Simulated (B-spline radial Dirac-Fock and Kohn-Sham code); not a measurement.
Model: relaxed Dirac-Fock hole states (ΔSCF) with Breit and QED corrections and a finite nucleus. Program: a radial atomic solver. Correlation energy is missing from these numbers.

**Question.** An atom or ion in its tabulated ground configuration has these computed binding energies (the last is its least bound level). Which is it?

```csv
level,binding energy (eV)
1s,14269.3
2s,2563.3
2p1/2,2376.4
3s,882.6
3p,813.3
```

**Answer.** Br¹⁹⁺: Z = 35 with 16 electrons, [Ne] 3s2 3p4. The hydrogen-like estimate √(E/Ry) = 32.4 for the K level lies 2.6 below Z; the outermost level, at 813.3 eV, fixes the charge.

**Question.** An atom or ion in its tabulated ground configuration has these computed binding energies (the last is its least bound level). Which is it?

```
level  binding energy (eV)
   1s              75218.2
   2s              15977.4
2p1/2              15428.3
2p3/2              13986.7
   3s               5991.6
3p1/2               5761.0
   3d               5051.4
```

**Answer.** Re⁵³⁺: Z = 75 with 22 electrons, [Ar] 3d4. The hydrogen-like estimate √(E/Ry) = 74.4 for the K level lies 0.6 below Z (screening lowers it, relativity raises it); the outermost level, at 5051.4 eV, fixes the charge.

**Question.** Identify the element and charge state from the binding energies below (tabulated ground configuration; the least bound level is included).

```
level  binding energy (eV)
   L3              19734.1
   M2               6447.7
   M4               4655.3
   N1               2051.6
   N5               1198.4
   N6                808.2
 O6,7                266.0
```

**Answer.** Bk¹⁵⁺: Z = 97 with 82 electrons, [Xe] 4f14 5d10 5f2 6s2.

**Question.** Identify the element and charge state from the binding energies below (tabulated ground configuration; the least bound level is included).

```tsv
level	binding energy (eV)
M1	1660.3
M2	1485.8
M4	1081.0
N4	199.3
N5	195.2
O2,3	82.14
N6,7	73.52
```

**Answer.** Nd⁵⁺: Z = 60 with 55 electrons, [Kr] 4d10 4f2 5s2 5p5.

**Question.** Identify the element and charge state from the binding energies below (tabulated ground configuration; the least bound level is included).

```tsv
level	binding energy (eV)
1s	141875.8
2s	34673.8
2p	30574.6
```

**Answer.** Bk⁸⁸⁺: Z = 97 with 9 electrons, [He] 2s2 2p5. The hydrogen-like estimate √(E/Ry) = 102.1 for the K level lies 5.1 above Z (screening lowers it, relativity raises it); the outermost level, at 30574.6 eV, fixes the charge.
